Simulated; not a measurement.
A set of 12 reactions (group exchange), with CCSD(T)/CBS values in kJ/mol:

| reaction | ΔE |
| --- | --- |
| `C[Si@@H](O)O[Si@H](O)Cl` + `C=CF` → `C[SiH](O)O[SiH2]O` + `C=C(F)Cl` | 181.6 |
| `[CH3][SnH]([CH3])[OH]` + SiH₄ → `[CH3][SnH]([CH3])[SiH3]` + H₂O | -0.1 |
| `C[CH]([SiH3])[SnH3]` + `CC1=CC1` → `CC1=C[CH]1[SnH3]` + `CC[SiH3]` | 10.2 |
| `[Cl][AlH][GeH3]` + `[OH][GaH2]` → `[OH][GaH][GeH3]` + `[AlH2][Cl]` | -10.5 |
| `[SiH3][SiH2]N[SiH2]Cl` + `O[CH2][SnH3]` → `O[CH]([SiH3])[SnH3]` + `[SiH3]N[SiH2]Cl` | 2.9 |
| `C#C[CH](F)[SnH3]` + `CB(C)C` → `C[B](C)[SnH3]` + `C#CC(C)F` | 5.0 |
| `BC(=O)O` + `CN1C[SiH2]1` → `BN1C[SiH2]1` + `CC(=O)O` | -198.1 |
| `C[SiH](N)S` + `CCOCN` → `N[SiH](N)S` + `CCOCC` | -72.9 |
| `[AlH2][BH]Cl` + `[CH3][GeH3]` → `[CH3][GeH2][BH][AlH2]` + HCl | 93.2 |
| `[SiH3]N[AsH2]` + `CCO` → `OCC[AsH2]` + `N[SiH3]` | 2.3 |
| `CC(=O)OBCl` + CH₄ → `CBOC(C)=O` + HCl | 86.5 |
| `BC(=C)S` + `CB(S)C[SiH3]` → `BB(C)C[SiH3]` + `C=C(S)S` | 177.6 |

Isolated molecules relaxed with PBE0-D4/def2-TZVP; ΔE leaves out vibrations. CCSD(T)/CBS is the MP2 limit (def2-TZVPP, def2-QZVPP) plus CCSD(T) − MP2 in def2-TZVPP, frozen cores. This one scheme is used for every species. DFT in def2-TZVPP. B3LYP here is the variant with VWN-RPA as its local correlation; programs differ in this. Elements past krypton have def2 core potentials. For As, Ga, Ge, Sn outer-core shells are correlated without core-valence functions, which leaves a few kJ/mol of doubt a bond. Scalar relativity is left out up to krypton. Each species was taken in one conformer, which may not be the lowest.

(1) Give the mean, mean absolute and largest difference (level minus CCSD(T)/CBS, kJ/mol) for: PBE-D4, r2SCAN-D4, ωB97X-V, ωB97M-V, B2PLYP, PBE, PBE0, B3LYP, HF/def2-TZVPP, MP2/def2-TZVPP, SCS-MP2/def2-TZVPP, MP2/def2-QZVPP, SCS-MP2/def2-QZVPP, HF/CBS(def2). (An estimate is asked.)

The largest T1 diagnostic in the set is 0.019, for `BC(=O)O` (customary mark 0.02).

CCSD(T)/CBS is a level of theory with its own doubt, and the functionals carry their triple-zeta basis error, so these figures describe this set and don't rank the functionals.

## Answers

(1) Computed: 
| level | mean | mean absolute | largest |
| --- | --- | --- | --- |
| PBE-D4 | 0.8 | 7.1 | 15.9 |
| r2SCAN-D4 | 1.8 | 3.9 | 8.1 |
| ωB97X-V | 1.6 | 3.8 | 6.1 |
| ωB97M-V | 1.2 | 2.5 | 6.7 |
| B2PLYP | 1.8 | 3.9 | 8.6 |
| PBE | 0.8 | 7.5 | -17.2 |
| PBE0 | 0.4 | 5.1 | 12.5 |
| B3LYP | 1.6 | 5.6 | -9.8 |
| HF/def2-TZVPP | 3.4 | 6.5 | 18.5 |
| MP2/def2-TZVPP | 0.6 | 3.0 | 6.7 |
| SCS-MP2/def2-TZVPP | 1.0 | 3.7 | 9.5 |
| MP2/def2-QZVPP | 0.4 | 2.9 | -6.6 |
| SCS-MP2/def2-QZVPP | 0.9 | 3.4 | 9.1 |
| HF/CBS(def2) | 3.6 | 6.9 | 20.3 |

Wall-clock times of runs on species here (2 to 15 atoms): PBE-D4/def2-TZVPP single point (47 runs), 0.25 to 12 s each on 2 to 4 threads, plus one NVIDIA H100 GPU for 5 of the runs; CCSD(T)/def2-QZVPP single point (7 runs), 0.95 to 49 s each on 2 to 4 threads, plus one NVIDIA H100 GPU for one of the runs; MP2/def2-QZVPP single point (40 runs), 3.5 to 43 s each on 2 to 4 threads, plus one NVIDIA H100 GPU for 5 of the runs; PBE0-D4/def2-TZVP vibrational analysis (34 runs), 0.8 s to 6.3 min each on 2 to 4 threads. They ran on various AMD EPYC, Arm Neoverse and Intel Xeon processors (where recorded). Some hosts and some GPUs were shared, so the times are rough. The program was a development build.
